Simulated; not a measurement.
Reaction (ligand exchange at a Ge–O bond): `F[SiH](S)[O][GeH3]` + `C=CCN` → `C=CC[NH][GeH3]` + `O[SiH](F)S`

Program: an electronic-structure code. Geometries: PBE0-D4/def2-TZVP. ΔE: electronic, gas phase. CCSD(T)/CBS adds triple-zeta CCSD(T) − MP2 to the extrapolated MP2 energy (def2 sets, frozen cores). DFT in def2-TZVPP. B3LYP here is the variant with VWN-RPA as its local correlation; programs differ in this. HSE06 is defined as in plane-wave codes. For Ge outer-core shells are correlated without core-valence functions, which leaves a few kJ/mol of doubt a bond. Scalar relativity is left out up to krypton. One conformer a species, not always the lowest.

(1) Is it downhill or uphill in electronic energy at CCSD(T)/CBS, and by how much? (Estimate.)

(2) What do these levels give: r2SCAN-D4, B97M-V, HSE06-D4, BHLYP-D4, B3LYP, HF/CBS(def2)? (An estimate is asked.)

Largest T1 diagnostic among the species: 0.012.

Answers

(1) The program gave: Uphill: ΔE = +6.6 kcal/mol.

(2) Computed: r2SCAN-D4 6.7, B97M-V 7.8, HSE06-D4 6.2, BHLYP-D4 8.7, B3LYP 7.7, HF/CBS(def2) 11.1 kcal/mol.

Leaving LDA and LC-ωPBE aside and taking each functional with its dispersion term where it has one, the values, not all of them listed here, spread over 3.4 kcal/mol, from revPBE-D4 to BHLYP-D4. LDA lies −1.9 kcal/mol from PBE without D4. From BLYP to BHLYP (50 % exact exchange), in def2-TZVPP and without D4, ΔE moves by +1.3 kcal/mol. In def2-TZVPP, CCSD(T) changes the Hartree–Fock value by −3.5 kcal/mol (the triples alone add −0.5 kcal/mol) and MP2 changes it by −4.2 kcal/mol.

Wall times of runs on species here (7 to 14 atoms): revPBE-D4/def2-TZVPP single point (4 runs), 1.5 to 3.1 s each; LC-wPBE/def2-TZVPP single point (3 runs), 2.5 to 4.1 s each; B97M-V/def2-TZVPP single point (4 runs), 6 to 13 s each; CCSD(T)/def2-TZVPP single point (4 runs), 61 s to 5.5 min each. They ran on 2 to 4 threads of Arm Neoverse V2 or Intel Xeon Platinum 8259CL (where recorded). Some hosts were shared, so the times are rough. The program was a development build.
